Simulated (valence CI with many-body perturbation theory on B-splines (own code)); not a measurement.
Results of a calculation; reference values are marked as such.
# Th¹⁸⁺ in three bases

Method: relativistic CI+MBPT: four valence electrons over a frozen Dirac-Fock core [Xe] 4f14, radial functions for each j: 7 s, 7 p, 8 d, 6 f, 4 g, 1 h, with the one-electron correlation potential Σ1, the two-electron term Σ2, the three-electron term Σ3, Breit, model QED; selected CI, second order for the rest, scaled by the run's own slope (own B-spline code, finite nucleus).

No measured levels were compared; by estimate terms of the open shell hold to 2 to 4 % of their energy, and close levels can change places. Only levels of the ground parity were solved; by the run's estimate the other parity begins above the list, which can be wrong where configurations are misplaced.

The reference run has the lowest level (5d3/2^4) J=0 and an ionisation energy of 425.624 eV. Its largest variational space holds 19349 state functions.

Levels are named by their leading jj configuration (3d3/2^4 stands for four electrons in 3d with j = 3/2), which in mixed levels can hold well under half, so a name can repeat and another be missing. Letters in brackets count levels of one name in rising energy.

Changed runs:
A. basis 6 s, 6 p, 5 d, 5 f, 1 g
B. basis 5 s, 5 p, 4 d, 4 f

Excitation energies of the reference run in cm⁻¹, and shifts in cm⁻¹:

```
                    Level  Reference       A       B
      (5d3/2^3 5d5/2) J=1      53134    -212    -475
      (5d3/2^3 5d5/2) J=2      74108    -152     +13
      (5d3/2^3 5d5/2) J=4      74710    -0.5    +394
      (5d3/2^3 5d5/2) J=3      80650     -78    +333
(5d3/2^2 5d5/2^2) J=0 [a]     122289    -184    -389
(5d3/2^2 5d5/2^2) J=2 [a]     125734    -120    +275
(5d3/2^2 5d5/2^2) J=4 [a]     127321    -191    -110
(5d3/2^2 5d5/2^2) J=3 [a]     129502    -193     +65
    (5d3/2^2 5d5/2^2) J=5     137915     -77    +482
    (5d3/2^2 5d5/2^2) J=1     142429     -81    +503
    (5d3/2^2 5d5/2^2) J=6     144028    -3.5    +745
(5d3/2^2 5d5/2^2) J=3 [b]     150310     -18    +999
   Ionisation energy (eV)    425.624  -0.065  -0.143
```

Timing: 3 timed runs behind this needed 55 to 84 s of wall time each, on one thread of Arm Neoverse V1. The hosts were shared with other jobs.
